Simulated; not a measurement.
Input:

Input:
```yaml
crystal:
  periodic: [false, false, false]
  atoms:
    - {symbol: Zn, position_ang: [0.00261532, 0.30952722, 0.06880012]}
    - {symbol: O, position_ang: [1.25801366, -0.35889392, -1.22220738]}
    - {symbol: H, position_ang: [1.76755228, 0.40700812, -1.50771618]}
    - {symbol: O, position_ang: [-1.26799587, -0.82251379, 0.95961016]}
    - {symbol: H, position_ang: [-1.76615436, -0.24156291, 1.54449049]}
basis:
  gaussian:
    orbitals: def2-TZVPD
hamiltonian:
  xc: {name: BHLYP}
total_charge: -1
magnetization: {spin_polarized: true, initial_magnetization: 1}
output: {forces: true}
```

Task: What final total energy does it print?

Result: -1931.04052 Eh (BHLYP/def2-TZVPD). The basis has 149 functions.

The spin state was set by rule; other spins were not relaxed.
